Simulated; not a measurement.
All-electron atom: Pm V in [Kr] 4d10 4f3 5s1 5p6 6s1 (not the ground configuration).

Method: Dirac Kohn-Sham, BLYP, spin-unpolarised, spherical densities, finite nucleus; open shells fill j = l - 1/2 first; Fermi nuclear charge, rms radius 4.962 fm; computed with a radial shooting solver on a logarithmic mesh with Libxc functionals.

Energy parts (hartree):
part                       energy
total                 -10022.3557
kinetic                10837.3031
electron-nucleus      -24400.7400
Hartree                 3769.3773
exchange-correlation    -228.2961

Orbitals (lengths in bohr, moments of r in powers of bohr; r(max) is where P^2 peaks; r(90%) holds 90 % of the orbital's charge):
1s1/2: occ. 2; eigenvalue (hartree) -1655.135; r(max) 0.01479; r(90%) 0.0419; small-component weight 5.13e-02
2s1/2: occ. 2; eigenvalue (hartree) -270.8238; r(max) 0.08396; r(90%) 0.153; small-component weight 1.12e-02
2p1/2: occ. 2; eigenvalue (hartree) -256.6025; r(max) 0.06370; r(90%) 0.136; small-component weight 1.13e-02
2p3/2: occ. 4; eigenvalue (hartree) -236.0101; r(max) 0.06924; r(90%) 0.144; small-component weight 1.05e-02
3s1/2: occ. 2; eigenvalue (hartree) -60.81460; r(max) 0.2389; r(90%) 0.382; small-component weight 3.50e-03
3p1/2: occ. 2; eigenvalue (hartree) -54.71376; r(max) 0.2258; r(90%) 0.375; small-component weight 3.44e-03
3p3/2: occ. 4; eigenvalue (hartree) -50.57495; r(max) 0.2377; r(90%) 0.393; small-component weight 3.24e-03
3d3/2: occ. 4; eigenvalue (hartree) -39.95972; r(max) 0.1899; r(90%) 0.366; small-component weight 3.12e-03
3d5/2: occ. 6; eigenvalue (hartree) -39.06314; r(max) 0.1932; r(90%) 0.371; small-component weight 3.06e-03
4s1/2: occ. 2; eigenvalue (hartree) -13.82575; r(max) 0.5514; r(90%) 0.848; small-component weight 1.11e-03
4p1/2: occ. 2; eigenvalue (hartree) -11.49843; r(max) 0.5577; r(90%) 0.879; small-component weight 1.04e-03
4p3/2: occ. 4; eigenvalue (hartree) -10.58195; r(max) 0.5827; r(90%) 0.919; small-component weight 9.67e-04
4d3/2: occ. 4; eigenvalue (hartree) -6.74368; r(max) 0.5950; r(90%) 1.01; small-component weight 8.16e-04
4d5/2: occ. 6; eigenvalue (hartree) -6.57855; r(max) 0.6031; r(90%) 1.02; small-component weight 7.97e-04
4f5/2: occ. 3; eigenvalue (hartree) -2.11922; r(max) 0.6105; r(90%) 1.41; small-component weight 4.91e-04
4f7/2: occ. 0; eigenvalue (hartree) -2.09723; r(max) 0.6146; r(90%) 1.42; small-component weight 4.85e-04
5s1/2: occ. 1; eigenvalue (hartree) -3.31838; r(max) 1.246; r(90%) 1.93; small-component weight 2.72e-04
5p1/2: occ. 2; eigenvalue (hartree) -2.62608; r(max) 1.340; r(90%) 2.12; small-component weight 2.29e-04
5p3/2: occ. 4; eigenvalue (hartree) -2.46873; r(max) 1.401; r(90%) 2.22; small-component weight 2.12e-04
5d3/2: occ. 0; eigenvalue (hartree) -1.48704; r(max) 1.706; r(90%) 2.85; small-component weight 1.36e-04
5d5/2: occ. 0; eigenvalue (hartree) -1.46687; r(max) 1.729; r(90%) 2.89; small-component weight 1.33e-04
5f5/2: occ. 0; eigenvalue (hartree) -0.68609; r(max) 2.994; r(90%) 4.96; small-component weight 5.26e-05
5f7/2: occ. 0; eigenvalue (hartree) -0.68449; r(max) 3.006; r(90%) 4.97; small-component weight 5.25e-05
6s1/2: occ. 1; eigenvalue (hartree) -1.21921; r(max) 2.745; r(90%) 4.05; small-component weight 7.56e-05
6p1/2: occ. 0; eigenvalue (hartree) -1.01507; r(max) 3.061; r(90%) 4.53; small-component weight 6.34e-05
6p3/2: occ. 0; eigenvalue (hartree) -0.97862; r(max) 3.176; r(90%) 4.67; small-component weight 6.04e-05
7s1/2: occ. 0; eigenvalue (hartree) -0.62574; r(max) 5.172; r(90%) 7.11; small-component weight 3.40e-05

The highest occupied level is 6s1/2 at -33.176 eV. The configuration is held as typed, so some empty levels lie below it. Summed over all electrons, <r^2> = 39.77 bohr^2, which gives a Langevin (diamagnetic) susceptibility term of -31.5 x 10^-6 cm^3/mol. The electron density at the nucleus is 4.927e+05 e/bohr^3.

Run time: the run behind this took 0.15 s of wall time on one thread of Arm Neoverse V2. The host was shared with other jobs.
